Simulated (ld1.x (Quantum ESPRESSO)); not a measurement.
Pseudopotential generation for bismuth (Bi): PAW, PBE, scalar-relativistic.

```json
{
  "Element": "Bi",
  "Generator": "ld1.x (Quantum ESPRESSO) 7.5",
  "Type": "PAW",
  "Functional": "PBE",
  "Relativity": "scalar-relativistic",
  "Frozen core": "[Xe]",
  "Valence charge": "29",
  "Reference configuration": "4f14 5d10 6s2 6p3",
  "Partial waves": "6s (bound): rcut 1.50, rcutus 1.90 bohr; 6s channel at 0.05 Ry: rcut 1.50, rcutus 1.90 bohr; 6p (bound): rcut 1.80, rcutus 2.50 bohr; 6p channel at 2.65 Ry: rcut 1.80, rcutus 2.50 bohr; 5d (bound): rcut 1.55, rcutus 2.10 bohr; 5d channel at -0.2 Ry: rcut 1.55, rcutus 2.10 bohr; 4f (bound): rcut 0.65, rcutus 0.70 bohr; 4f channel at -9.4 Ry: rcut 0.65, rcutus 0.70 bohr",
  "Local potential": "all-electron potential smoothed inside 0.75 bohr (lloc = -1)",
  "Core correction": "a·sin(br)/r model core inside 0.65 bohr",
  "Augmentation charge": "PSQ, inside the norm-conserving radii"
}
```

(1) Does this generation succeed?

## Answers

(1) No. ld1.x (Quantum ESPRESSO) 7.5 stopped with "compute_chi: chi too large beyond r_c": the function χ = (ε − T − V_loc)φ does not vanish beyond the cutoff radius.

Timing: the calculation behind this lasted 0.15 s of wall time on one thread (processor not recorded).
